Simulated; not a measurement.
Input (BHLYP/def2-TZVPD):

Input:
```yaml
crystal:
  periodic: [false, false, false]
  atoms:
    - {symbol: Al, position_ang: [0.51373138, -0.10586590, 0.27596507]}
    - {symbol: C, position_ang: [-0.06661567, 1.32950840, -0.95262906]}
    - {symbol: H, position_ang: [-0.92803417, 1.84076126, -0.51366780]}
    - {symbol: H, position_ang: [-0.38376505, 0.87718242, -1.89651772]}
    - {symbol: H, position_ang: [0.71765315, 2.05903835, -1.15229376]}
    - {symbol: F, position_ang: [-0.63162976, -1.26419730, 0.63230086]}
basis:
  gaussian:
    orbitals: def2-TZVPD
hamiltonian:
  xc: {name: BHLYP}
total_charge: 1
```

End of the output:

```
integrals: 0.05 GiB planned
911 factors; their error is unknown
mean field: 0.53 GiB planned
mean field evaluation 1: about -10378.4636 eV, gradient 9.1e1 eV
mean field evaluation 2: about -10356.4728 eV, gradient 1.4e2 eV
mean field evaluation 4: about -10392.8017 eV, gradient 9.3e0 eV
mean field evaluation 8: about -10393.0065 eV, gradient 4.4e-2 eV
mean field evaluation 16: about -10393.0455 eV, gradient 3.0e-5 eV
mean field -10393.04550088 eV, -381.9373774982 hartree, gradient 3.0e-5 eV, S^2 0.000000; 0 other end points of the search recorded, 0 dependent functions left out
reference -10393.04565781 eV, -381.9373832651 hartree; 15, 15 occupied and 132, 132 virtual orbitals, 911 factors
Total energy: -10393.04565781 eV, -381.9373832651 hartree
```

This state (charge 1, singlet) is run at the relaxed geometry of the species with charge 0 and multiplicity 2.
